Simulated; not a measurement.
The numbers below are computed, except where a source is named.
Species: Xe IV. Configuration: [Kr] 4d10 5s2 5p3 (the NIST ground configuration).

Code: a radial shooting solver on a logarithmic mesh with Libxc functionals. Model: Dirac Kohn-Sham, PBE, spin-unpolarised, spherical densities, finite nucleus; open shells fill j = l - 1/2 first; Fermi nuclear charge, rms radius 4.7859 fm.

Energy parts (eV):
| part | energy |
|---|---|
| total | -202660.548 |
| kinetic | 215299.558 |
| electron-nucleus | -491095.886 |
| Hartree | 78201.030 |
| exchange-correlation | -5065.250 |

Orbitals (lengths in bohr, moments of r in powers of bohr):
orbital	occ.	eigenvalue (eV)	<r^4>	small-component weight
1s1/2	2	-34378.27	2.435e-06	3.96e-02
2s1/2	2	-5376.992	0.0004112	8.50e-03
2p1/2	2	-5053.923	0.0002617	8.53e-03
2p3/2	4	-4729.284	0.0003164	8.08e-03
3s1/2	2	-1126.594	0.01748	2.54e-03
3p1/2	2	-992.2825	0.01658	2.48e-03
3p3/2	4	-930.6158	0.01919	2.36e-03
3d3/2	4	-694.2612	0.01542	2.24e-03
3d5/2	6	-681.2283	0.01614	2.20e-03
4s1/2	2	-230.5843	0.4928	7.39e-04
4p1/2	2	-183.0108	0.6055	6.76e-04
4p3/2	4	-170.6956	0.7004	6.37e-04
4d3/2	4	-93.6798	1.283	4.97e-04
4d5/2	6	-91.6811	1.347	4.87e-04
5s1/2	2	-50.0022	17.06	1.52e-04
5p1/2	2	-37.9302	28.00	1.21e-04
5p3/2	1	-36.2339	32.04	1.14e-04

The highest occupied level is 5p3/2 at -36.234 eV. The density falls to 0.001 e/bohr^3 at r = 3.63 bohr. Summed over all electrons, <r^2> = 36.12 bohr^2, which gives a Langevin (diamagnetic) susceptibility term of -28.6 x 10^-6 cm^3/mol.

The run behind this needed 0.16 s on one thread (processor not recorded).
